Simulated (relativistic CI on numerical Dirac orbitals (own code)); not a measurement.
Electric-dipole transitions in Ac81+

Method of calculation: Dirac-Coulomb-Breit CI, separate exchange-only KLI orbitals for each configuration, a model potential for QED, unscaled Slater integrals (own radial code, finite nucleus).

Configurations in the expansion (outside the closed core 1s2): 2s2 2p4, 2s 2p5, 2p6, 2s2 2p3 3s, 2p5 3s, 2s2 2p3 3p, 2p5 3p, 2s2 2p3 3d, 2p5 3d, 2s 2p4 3s, 2s 2p4 3p, 2s 2p4 3d, 2s2 2p3 4s, 2s2 2p3 4p, 2s2 2p3 4d, 2s2 2p3 4f, 2s2 2p2 3s2, 2s2 2p2 3s 3p, 2s2 2p3 5s, 2s2 2p2 3s 3d, 2s2 2p3 5p, 2s2 2p2 3p2, 2s2 2p3 5d, 2s2 2p3 5f, 2s 2p4 4s, 2s2 2p3 5g, 2s2 2p2 3p 3d, 2s 2p4 4p, 2s 2p4 4d, 2s 2p4 4f, 2s 2p3 3s2, 2s2 2p2 3d2, 2s 2p3 3s 3p, 2s 2p3 3s 3d, 2s 2p3 3p2, 2s 2p3 3p 3d. Levels of other configurations are missing.

| λ vac (nm) | Lower | Upper | A (s⁻¹) | E lower (Ry) | E upper (Ry) |
| --- | --- | --- | --- | --- | --- |
| 0.07210 | 2s2 2p4 1D_2 [4] | 2s2 2p3 3d 3F°_3 [180] | 3.12e+15 | 247.90 | 1511.76 |
| 0.07231 | 2s2 2p4 3P_2 [1] | 2s2 2p3 3d 3D°_2 [67] | 3.84e+15 | 0.00 | 1260.29 |
| 0.07232 | 2s2 2p4 3P_2 [1] | 2s2 2p3 3d 3F°_3 [66] | 3.51e+15 | 0.00 | 1259.98 |
| 0.08815 | 2s2 2p4 1D_2 [4] | 2s2 2p3 3d 3F°_3 [84] | 2.35e+15 | 247.90 | 1281.63 |
| 0.08819 | 2s2 2p4 3P_0 [7] | 2s2 2p3 3d 3D°_1 [209] | 6.29e+15 | 497.81 | 1531.15 |
| 0.08824 | 2s 2p5 3P°_2 [5] | 2s 2p4 3d 3D_3 [115] | 2.86e+15 | 287.24 | 1319.95 |
| 0.08831 | 2s 2p5 3P°_1 [9] | 2s 2p4 3d 3D_2 [260] | 4.94e+15 | 538.40 | 1570.29 |
| 0.08843 | 2s2 2p4 1D_2 [4] | 2s2 2p3 3d 1D°_2 [80] | 4.12e+15 | 247.90 | 1278.35 |
| 0.08845 | 2s2 2p4 3P_1 [3] | 2s2 2p3 3d 3D°_2 [77] | 3.85e+15 | 246.60 | 1276.87 |
| 0.08845 | 2s2 2p4 1D_2 [4] | 2s2 2p3 3d 1F°_3 [79] | 3.67e+15 | 247.90 | 1278.13 |
| 0.08848 | 2s2 2p4 3P_2 [1] | 2s2 2p3 3d 3D°_3 [25] | 5.04e+15 | 0.00 | 1029.96 |
| 0.08859 | 2s2 2p4 3P_2 [1] | 2s2 2p3 3d 3D°_2 [24] | 2.24e+15 | 0.00 | 1028.59 |
| 0.08873 | 2s 2p5 1P°_1 [6] | 2s 2p4 3d 1D_2 [118] | 5.17e+15 | 295.46 | 1322.48 |
| 0.08886 | 2s 2p5 3P°_2 [5] | 2s 2p4 3d 3P_2 [108] | 4.09e+15 | 287.24 | 1312.79 |
| 0.08895 | 2s 2p5 3P°_2 [5] | 2s 2p4 3d 3D_3 [106] | 2.92e+15 | 287.24 | 1311.69 |
| 0.25911 | 2s2 2p3 3d 3D°_2 [19] | 2s2 2p3 4f 3F_3 [131] | 5.10e+14 | 1010.84 | 1362.53 |
| 0.25950 | 2s2 2p3 3d 3F°_3 [20] | 2s2 2p3 4f 3G_4 [132] | 6.14e+14 | 1011.53 | 1362.69 |
| 0.26926 | 2s2 2p3 3d 3F°_4 [23] | 2s2 2p3 4f 3G_5 [136] | 6.37e+14 | 1027.47 | 1365.90 |
| 0.27012 | 2s2 2p3 3d 3D°_2 [24] | 2s2 2p3 4f 3F_3 [137] | 5.28e+14 | 1028.59 | 1365.95 |
| 0.27130 | 2s2 2p3 3d 3D°_3 [25] | 2s2 2p3 4f 3F_4 [135] | 5.71e+14 | 1029.96 | 1365.85 |

Terms are leading LS components. Brackets give the number of a level in order of energy, since labels repeat. The list gives strong lines, with weight on those to low levels, without lines whose two gauges differ by over a factor of 2.5, among the lowest 400 of 1883 levels, so that lines to higher ones, which can be the strongest, are missing. Levels whose partners in the same complex of configurations lie outside the list can be far off, and so can their lines. Rates are taken at the computed energies, electric ones in the length gauge.

At this charge energies of transitions that change n are usually good to better than 1 %, and those within a shell (Δn = 0) to a few per cent.

LS names give the leading component of a level, which can be under half, so a name can repeat, a term be missing and a line seem to break the LS rules.

Run time: the calculation behind this needed 7.4 s of wall time on one thread (processor not recorded).
